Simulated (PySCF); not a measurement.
Several molecules and their computed UV-vis stick spectra, shuffled. Theory: PySCF, TDDFT CAM-B3LYP/def2-SVPD, vertical, gas phase, core orbitals frozen in the response. Geometries: PBE0-D3(BJ)/def2-SVP; one conformer of each isolated species. Triplets are in the Tamm–Dancoff approximation. Atoms past krypton carry core potentials; spin–orbit coupling is left out.

A. `c1csc(-c2ccoc2)c1`
B. `CSC1=CC=CC=C1F`
C. `CCO[C@H](C)OC(F)F`
D. `CCO[C@@H]1C[S][GeH2][S]1`
E. `[H][Cd][H]`

Lowest singlet levels (six at most, fewer where fewer were computed) with oscillator strengths:

1. 241 nm (f 0.001); 238 nm (f 0.006); 220 nm (f 0.002); 216 nm (f 0.014); 190 nm (f 0.002); 190 nm (f 0.001); T1 4.80 eV
2. 267 nm (f 0.249); 224 nm (f 0.067); 215 nm (f 0.000); 212 nm (f 0.011); 207 nm (f 0.175); 205 nm (f 0.001); T1 3.02 eV
3. 216 nm (f 0.000 summed over 2 states); 157 nm (f 0.862 summed over 2 states); 141 nm (f 0.901); 136 nm (f 0.355); 134 nm (f 0.000); 122 nm (f 0.000); T1 5.35 eV
4. 250 nm (f 0.051); 229 nm (f 0.224); 223 nm (f 0.002); 204 nm (f 0.016); 200 nm (f 0.000); 195 nm (f 0.171); T1 3.79 eV
5. 156 nm (f 0.034); 144 nm (f 0.068); 142 nm (f 0.022); 140 nm (f 0.001); 137 nm (f 0.017); 135 nm (f 0.060); T1 7.75 eV

Task: Which spectrum belongs to which structure?

Result: 1 = D, 2 = A, 3 = E, 4 = B, 5 = C.
- A: S1 at 4.65 eV, HOMO→LUMO (95%); Löwdin shares by element: HOMO carbon 59% or more (atoms not listed hold the other 41%); LUMO carbon 41% or more, sulfur 16% (atoms not listed hold the other 43%); HOMO -7.30 and LUMO -0.01 eV; point group Cs, 1 of its 6 listed states under f = 0.0005.
- B: S1 at 4.96 eV, HOMO→LUMO (56%), HOMO→LUMO+1 (23%), HOMO-1→LUMO (10%); Löwdin shares by element: HOMO sulfur 42%, carbon 31% or more (atoms not listed hold the other 26%); LUMO carbon 69% or more (atoms not listed hold the other 31%); HOMO -7.42 and LUMO 0.50 eV; point group Cs, 1 of its 6 listed states under f = 0.0005.
- C: S1 at 7.96 eV, HOMO→LUMO (87%); Löwdin shares by element: HOMO oxygen 61%, carbon 17% or more (atoms not listed hold the other 22%); LUMO hydrogen 38% or more, carbon 11% or more (atoms not listed hold the other 51%); HOMO -9.76 and LUMO 1.17 eV.
- D: S1 at 5.15 eV, HOMO→LUMO (83%); Löwdin shares by element: HOMO (one of a set within 0.03 eV) sulfur 73%, germanium 8%, carbon 8% or more; LUMO sulfur 55%, germanium 18%, hydrogen 6% or more (atoms not listed hold the other 21%); HOMO -8.32 and LUMO 0.35 eV.
- E: S1 at 5.73 eV, HOMO→LUMO/LUMO+1 (99%); for S1 the Löwdin share of cadmium is 44% in HOMO and 86% in LUMO+1; HOMO -9.14 and LUMO -0.03 eV; point group D∞h, 4 of its 8 listed states under f = 0.0005.

A slash joins orbitals within 0.01 eV of each other, whose weights are summed (≥ marks a lower bound).

Cost: 5 timed runs behind this (TDDFT CAM-B3LYP/def2-SVPD; inputs of 3 to 19 atoms) took 2.6 s to 9.5 min of wall time each (median 6 min), on one thread of Intel Xeon 6975P-C (where recorded). Some hosts were shared with other jobs.
